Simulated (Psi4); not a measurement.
Here is a job for Psi4.
```
memory 2 GB

molecule {
1 2
  Te   -0.00025533    0.04223806    0.00196862
  H    -1.17931590   -1.10419009   -0.07625629
  H     1.19259301   -1.09218903   -0.02611171
}

set basis def2-svp
set reference uks

energy('r2scan')
print_variables()
```

Problem. What does this run give for the <S^2>, total energy?

Solution. 
```
Quantity               Value
------------  --------------
<S^2>                  0.755
total energy  -268.971602 Ha
```

These values belong to the state on which the SCF converged, which isn't shown to be the lowest.
